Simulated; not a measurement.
Dispersion coefficients C6 (hartree bohr^6) between ground-configuration atoms and ions, from the Casimir-Polder integral (3/pi) of alpha_A(iw) alpha_B(iw). All-electron calculation, non-relativistic Kohn-Sham, LDA (Slater exchange, Perdew-Wang correlation), spin-polarised, spherical densities, point nucleus; open shells are filled with parallel spins first (spin-orbit coupling, left out, can overturn this in heavy ions). Program: a radial shooting solver on a logarithmic mesh with Libxc functionals. Response by self-consistent Sternheimer equations with the Hartree and adiabatic LDA kernel. For heavy and open-shell atoms this level of theory can miss by tens of per cent.

C6        O    Ag+   Rn3+    Th+    Er+     Nd   Ar2+    F2+
O     18.13
Ag+   32.81  60.04
Rn3+  41.09  74.83  93.57
Th+   154.0  269.0  341.1   1823
Er+   91.20  159.8  202.2   1105  674.9
Nd    196.4  339.8  431.6   2634   1622   4003
Ar2+  17.40  31.80  39.64  137.5  81.44  171.1  16.96
F2+   5.067  9.488  11.71  37.46  22.39  45.71  5.033  1.573

Static polarisabilities (bohr^3): O ([He] 2s2 2p4) 5.995, Ag+ ([Kr] 4d10) 10.13, Rn3+ ([Hg] 6p3) 12.84, Th+ ([Rn] 6d1 7s2) 121.5, Er+ ([Xe] 4f12 6s1) 80.84, Nd ([Xe] 4f4 6s2) 226.9, Ar2+ ([Ne] 3s2 3p4) 4.839, F2+ ([He] 2s2 2p3) 1.231. The combination rule 2 Ca Cb / ((alpha_b/alpha_a) Ca + (alpha_a/alpha_b) Cb) gives 2630 for Th+-Nd, against 2634 from the integral.

Run times: 8 timed runs behind this took 0.17 to 2.1 s of wall time each (median 1.2 s), on one thread (processor not recorded).
